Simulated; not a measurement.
`O[Si]1([SnH3])CO1` + `NC(F)O[SiH3]` → `N[CH](F)[SnH3]` + `O[Si]1(O[SiH3])CO1`  (redistribution)

Computed with an electronic-structure code on PBE0-D4/def2-TZVP structures; ΔE is electronic, products minus reactants. CCSD(T)/CBS is the MP2 limit (def2-TZVPP, def2-QZVPP) plus CCSD(T) − MP2 in def2-TZVPP, frozen cores. Functionals use def2-TZVPP. B3LYP here is the variant with VWN-RPA as its local correlation; programs differ in this. def2 core potentials past Kr. For Sn outer-core shells are correlated without core-valence functions, which leaves a few kJ/mol of doubt a bond. One conformer a species, not always the lowest.

```csv
level,ΔE (kcal/mol),difference from CCSD(T)/CBS
PBE-D4,-19.5,6.2
PBE0-D4,-21.0,4.7
B3LYP-D4,-24.6,1.1
ωB97X-V,-23.4,2.3
B2PLYP,-25.1,0.6
PBE,-19.2,6.5
r2SCAN,-22.8,2.9
PBE0,-20.7,5.0
B3LYP,-24.1,1.6
HF/def2-TZVPP,-27.1,-1.4
MP2/def2-TZVPP,-26.3,-0.6
SCS-MP2/def2-TZVPP,-26.9,-1.2
CCSD/def2-TZVPP,-25.9,-0.2
CCSD(T)/def2-TZVPP,-25.2,0.5
HF/CBS(def2),-27.7,-2.0
MP2/CBS(def2),-26.8,-1.1
CCSD(T)/CBS,-25.7,0
```

Largest T1 diagnostic among the species: 0.014.

From PBE to PBE0 (25 % exact exchange), in def2-TZVPP and without D4, ΔE moves by −1.5 kcal/mol. In def2-TZVPP, CCSD(T) changes the Hartree–Fock value by +1.9 kcal/mol (the triples alone add +0.7 kcal/mol) and MP2 changes it by +0.7 kcal/mol.

CCSD(T)/CBS has its own doubt, a few kJ/mol and more with outer-core shells, so smaller differences from it don't rank the levels.

Wall-clock times of runs on species here (10 to 12 atoms): PBE-D4/def2-TZVPP single point (4 runs), 1.9 to 2.8 s each on 2 to 4 threads, plus one NVIDIA H100 GPU for one of the runs; CCSD(T)/def2-TZVPP single point (4 runs), 4.8 s to 3.3 min each on 2 to 4 threads, plus one NVIDIA H100 GPU for one of the runs. They ran on various AMD EPYC and Arm Neoverse processors. The hosts and some GPUs were shared, and the program was a development build.
